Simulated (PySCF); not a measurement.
The aim was a calculation of BrCs (SMILES [Br][Cs]), singlet, at a GFN2-xTB geometry (such geometries of metal compounds can be far from the true shape) (core potentials on Cs) with BLYP/def2-SVP, TDA run with PySCF.

PySCF was given this input:
```python
from pyscf import gto, scf, dft, tdscf

mol = gto.M(
    atom='''
Cs   -0.000000   -0.000000   -1.192498
Br    0.000000    0.000000    1.873925
''',
    basis='def2-svp',
    ecp={'Cs': 'def2-svp'},
    charge=0,
    spin=0,
    verbose=4,
)

mf = dft.RKS(mol)
mf.xc = 'blyp'
mf.kernel()
td = mf.TDA()
td.nstates = 5
td.analyze()
td.kernel()
```

The log (banner, timings and long lists left out):

```
XC library pyscf.dft.libxc version 7.1.2
    S. Lehtola, C. Steigemann, M. J. T. Oliveira, and M. A. L. Marques,  SoftwareX 7, 1–5 (2018)
XC functionals = blyp
    A. D. Becke,  Phys. Rev. A 38, 3098 (1988)
    C. Lee, W. Yang, and R. G. Parr,  Phys. Rev. B 37, 785 (1988)
    B. Miehlich, A. Savin, H. Stoll, and H. Preuss,  Chem. Phys. Lett. 157, 200 (1989)
radial grids:
    Treutler-Ahlrichs [JCP 102, 346 (1995); DOI:10.1063/1.469408] (M4) radial grids

becke partition: Becke, JCP 88, 2547 (1988); DOI:10.1063/1.454033
pruning grids: <function nwchem_prune>
grids dens level: 3
symmetrized grids: False
atomic radii adjust function: <function treutler_atomic_radii_adjust>
small_rho_cutoff = 0
Set gradient conv threshold to 3.16228e-05
Initial guess from minao.
tot grids = 44136
init E= -2589.67742149375
  HOMO = -0.400175829873691  LUMO = -0.193470639461605  gap/eV = 5.62473
cycle= 1 E= -2594.00707019614  delta_E= -4.33  |g|= 0.377  |ddm|=    2
  HOMO = -0.0689189272678799  LUMO = -0.0446585133377226  gap/eV = 0.66016
cycle= 2 E= -2593.80185896191  delta_E= 0.205  |g|= 0.781  |ddm|= 2.58
  HOMO = -0.178916941360811  LUMO = -0.0525092901935054  gap/eV = 3.43973
cycle= 3 E= -2594.06074151702  delta_E= -0.259  |g|= 0.161  |ddm|= 2.05
  HOMO = -0.157788749567546  LUMO = -0.0617602419461676  gap/eV = 2.61307
cycle= 4 E= -2594.06864982234  delta_E= -0.00791  |g|= 0.0432  |ddm|= 0.355
  HOMO = -0.154235296012463  LUMO = -0.0622228787764136  gap/eV = 2.50379
cycle= 5 E= -2594.06912945004  delta_E= -0.00048  |g|= 0.0077  |ddm|= 0.0706
  HOMO = -0.154883193280477  LUMO = -0.0619173640875417  gap/eV = 2.52973
cycle= 6 E= -2594.06915352671  delta_E= -2.41e-05  |g|= 0.00132  |ddm|= 0.017
  HOMO = -0.155313207061212  LUMO = -0.0619510449813987  gap/eV = 2.54051
cycle= 7 E= -2594.06915448793  delta_E= -9.61e-07  |g|= 0.000296  |ddm|= 0.00477
  HOMO = -0.155292226213418  LUMO = -0.061975047386948  gap/eV = 2.53929
cycle= 8 E= -2594.06915451377  delta_E= -2.58e-08  |g|= 4.53e-05  |ddm|= 0.000547
  HOMO = -0.155304643011998  LUMO = -0.0619782027065661  gap/eV = 2.53954
cycle= 9 E= -2594.0691545146  delta_E= -8.33e-10  |g|= 4.37e-06  |ddm|= 0.000113
  HOMO = -0.155305085817293  LUMO = -0.0619783748387484  gap/eV = 2.53955
Extra cycle  E= -2594.06915451461  delta_E= -5.46e-12  |g|= 2.92e-06  |ddm|= 1.46e-05
converged SCF energy = -2594.06915451461
Traceback (most recent call last):
  File "input.py", line 20, in <module>
  File "site-packages/pyscf/tdscf/rhf.py", line 416, in analyze
TypeError: unsupported operand type(s) for *: 'NoneType' and 'float'
```

**Question.** Why isn't this the intended calculation, and what should change?

**Answer.** td.analyze() was called ahead of td.kernel(). The run stops with an error: `TypeError: unsupported operand type(s) for *: 'NoneType' and 'float'`. Mend: kernel first.
```diff
 td.nstates = 5
-td.analyze()
 td.kernel()
```
The mended run converges to -2594.06915 Eh.
